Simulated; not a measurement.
A set of 12 reactions (isomerisation), with CCSD(T)/CBS values in kJ/mol:

| reaction | ΔE |
| --- | --- |
| `C1=CCCC=C1` → `CC1=CCC=C1` | -4.9 |
| `C#[C][GeH]([CH3])[F]` → `F[CH]1C=[CH][GeH2]1` | 145.3 |
| `C[SiH](S)O[SiH3]` → `O[SiH2]SC[SiH3]` | 179.6 |
| `FCC1CC1` → `C/C=C(/C)F` | -51.6 |
| `C[SiH](F)[SiH2]Cl` → `FC[SiH]([SiH3])Cl` | 241.7 |
| `[CH3][Al]([NH2])[OH]` → `C[O][AlH][NH2]` | 107.4 |
| `OB(F)[SiH3]` → `BO[SiH2]F` | -106.5 |
| `CCC(C)(C)S` → `CCSC(C)C` | 14.0 |
| `C[SiH](F)[O][AlH2]` → `O[SiH]([AlH2])CF` | 465.6 |
| `C=CC(C)(F)S` → `C=CCC(F)S` | 18.3 |
| `CB(C)O[SiH3]` → `BOC[SiH2]C` | 204.3 |
| `N[SiH]1C=C1S` → `C[SiH2]SC#N` | -100.5 |

Gas-phase electronic energies from the program, PBE0-D4/def2-TZVP geometries. CCSD(T)/CBS adds triple-zeta CCSD(T) − MP2 to the extrapolated MP2 energy (def2 sets, frozen cores). This one scheme is used for every species. DFT in def2-TZVPP. B3LYP here is the variant with VWN-RPA as its local correlation; programs differ in this. For Ge outer-core shells are correlated without core-valence functions, which leaves a few kJ/mol of doubt a bond. Scalar relativity is left out up to krypton. Each species was taken in one conformer, which may not be the lowest.

Task: Give the mean, mean absolute and largest difference (level minus CCSD(T)/CBS, kJ/mol) for: r2SCAN-D4, B3LYP-D4, ωB97X-V, ωB97M-V, PBE, MP2/def2-TZVPP, SCS-MP2/def2-TZVPP, CCSD/def2-TZVPP, CCSD(T)/def2-TZVPP, HF/def2-QZVPP, MP2/def2-QZVPP, HF/CBS(def2), MP2/CBS(def2), CCSD/CBS(def2). (Estimate.)

Result: the program gave:
| level | mean | mean absolute | largest |
| --- | --- | --- | --- |
| r2SCAN-D4 | -0.8 | 5.9 | 15.6 |
| B3LYP-D4 | -4.5 | 6.1 | -11.3 |
| ωB97X-V | -3.6 | 7.2 | -16.7 |
| ωB97M-V | -1.3 | 3.5 | -9.7 |
| PBE | -9.4 | 17.2 | -49.0 |
| MP2/def2-TZVPP | 3.7 | 7.7 | 18.5 |
| SCS-MP2/def2-TZVPP | 0.4 | 7.2 | -20.6 |
| CCSD/def2-TZVPP | 0.0 | 3.7 | -11.0 |
| CCSD(T)/def2-TZVPP | -1.0 | 3.4 | -11.8 |
| HF/def2-QZVPP | 0.0 | 14.9 | -28.0 |
| MP2/def2-QZVPP | 4.5 | 7.9 | 21.6 |
| HF/CBS(def2) | 0.1 | 15.0 | -28.6 |
| MP2/CBS(def2) | 4.7 | 7.7 | 21.3 |
| CCSD/CBS(def2) | 1.0 | 2.4 | 4.5 |

The largest T1 diagnostic in the set is 0.014, for `OB(F)[SiH3]` (customary mark 0.02).

CCSD(T)/CBS is a level of theory with its own doubt, and the functionals carry their triple-zeta basis error, so these figures describe this set and don't rank the functionals.

Wall times of runs on species here (8 to 18 atoms): PBE0-D4/def2-TZVPP single point (24 runs), 1.2 to 10 s each on 2 to 4 threads, plus one NVIDIA H100 GPU for 4 of the runs; wB97X-V/def2-TZVPP single point (24 runs), 2.1 to 19 s each on 2 to 4 threads, plus one NVIDIA H100 GPU for 4 of the runs; PBE0-D4/def2-TZVP relaxation (24 runs), 8 s to 6.5 min each on 2 to 4 threads, plus one NVIDIA H100 GPU for 5 of the runs; PBE0-D4/def2-TZVP vibrational analysis (12 runs), 69 s to 5.7 min each on 2 to 4 threads, plus one NVIDIA H100 GPU for one of the runs. They ran on various AMD EPYC, Arm Neoverse and Intel Xeon processors (where recorded). Some hosts and some GPUs were shared, and the program was a development build.
